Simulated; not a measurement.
Am III, 93 electrons, occupied as [Xe] 4f14 5d10 5f7 6s1 6p6 7p1 (not the ground configuration).

Calculated with a radial shooting solver on a logarithmic mesh with Libxc functionals: Dirac Kohn-Sham, PBE, spin-unpolarised, spherical densities, point nucleus; open shells fill j = l - 1/2 first.

Energy parts (hartree):
| part | energy |
|---|---|
| total | -30518.3541 |
| kinetic | 38175.6459 |
| electron-nucleus | -79451.3789 |
| Hartree | 11265.3228 |
| exchange-correlation | -507.9439 |

Orbitals (lengths in bohr, moments of r in powers of bohr; r(90%) holds 90 % of the orbital's charge):
orbital,occ.,eigenvalue (hartree),r(90%)
1s1/2,2,-4606.767,0.0241
2s1/2,2,-871.4433,0.0852
2p1/2,2,-840.8521,0.0736
2p3/2,4,-675.5119,0.0878
3s1/2,2,-222.7080,0.207
3p1/2,2,-208.8658,0.199
3p3/2,4,-170.4419,0.226
3d3/2,4,-148.9341,0.201
3d5/2,6,-141.2900,0.209
4s1/2,2,-58.29123,0.435
4p1/2,2,-52.00704,0.437
4p3/2,4,-41.82739,0.489
4d3/2,4,-31.94863,0.495
4d5/2,6,-30.09857,0.510
4f5/2,6,-17.09568,0.512
4f7/2,8,-16.60035,0.519
5s1/2,2,-13.62219,0.884
5p1/2,2,-11.12841,0.924
5p3/2,4,-8.62940,1.04
5d3/2,4,-5.00058,1.18
5d5/2,6,-4.62909,1.22
6s1/2,1,-2.56014,1.95
6p1/2,2,-1.82785,2.20
6p3/2,4,-1.41668,2.53
5f5/2,6,-0.81063,2.01
5f7/2,1,-0.76539,2.08
7s1/2,0,-0.62477,4.70
6d3/2,0,-0.61674,3.75
6d5/2,0,-0.58540,3.91
7p1/2,1,-0.46750,5.55
7p3/2,0,-0.40927,6.18
6f5/2,0,-0.19003,8.78
6f7/2,0,-0.18879,8.84

The highest occupied level is 7p1/2 at -12.721 eV. The configuration is held as typed, so some empty levels lie below it. The density falls to 0.001 e/bohr^3 at r = 4.56 bohr. Summed over all electrons, <r^2> = 68.25 bohr^2, which gives a Langevin (diamagnetic) susceptibility term of -54.1 x 10^-6 cm^3/mol.

Cost: the calculation behind this needed 0.24 s of wall time on one thread (processor not recorded).
